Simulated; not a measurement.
Isoelectronic series with 43 electrons, all held in the configuration [Kr] 4d5 5s2, which need not be the ground one along the series. Calculated with a radial shooting solver on a logarithmic mesh with Libxc functionals: Dirac Kohn-Sham, PBEsol, spin-unpolarised, spherical densities, finite nucleus; open shells fill j = l - 1/2 first; Fermi nuclear charge, rms radius of each element as measured or else 0.836 A^(1/3) + 0.57 fm. Total energies (hartree) and orbital eigenvalues (hartree):

| ion | E (hartree) | 5s1/2 | 4d5/2 | 4d3/2 | 4p3/2 |
|---|---|---|---|---|---|
| Tc | -4283.97745 | -0.18614 | -0.23839 | -0.24887 | -1.62577 |
| Cd5+ | -5584.46858 | -2.26868 | -3.32227 | -3.35815 | -5.46464 |
| I10+ | -7079.96278 | -5.62835 | -8.30750 | -8.38815 | -11.21911 |
| Ce15+ | -8775.5357 | -10.14890 | -14.97921 | -15.13139 | -18.68148 |
| Eu20+ | -10677.8627 | -15.81485 | -23.27838 | -23.53738 | -27.80650 |
| Er25+ | -12795.1874 | -22.63842 | -33.18020 | -33.59109 | -38.58301 |
| Ta30+ | -15137.4262 | -30.64679 | -44.67305 | -45.29207 | -51.01347 |
| Pt35+ | -17716.5412 | -39.87893 | -57.75175 | -58.64770 | -65.10766 |
| Bi40+ | -20546.9645 | -50.38524 | -72.41474 | -73.67049 | -80.88018 |
| Ra45+ | -23646.0277 | -62.22833 | -88.66269 | -90.37679 | -98.34925 |
| Np50+ | -27036.2662 | -75.48803 | -106.4973 | -108.7856 | -117.5356 |
| Cf55+ | -30743.9975 | -90.25985 | -125.9214 | -128.9190 | -138.4630 |
| Lr60+ | -34803.6331 | -106.6646 | -146.9380 | -150.8007 | -161.1566 |

Timing: 13 timed runs behind this took 0.13 to 0.16 s of wall time each (median 0.14 s), on one thread (processor not recorded).
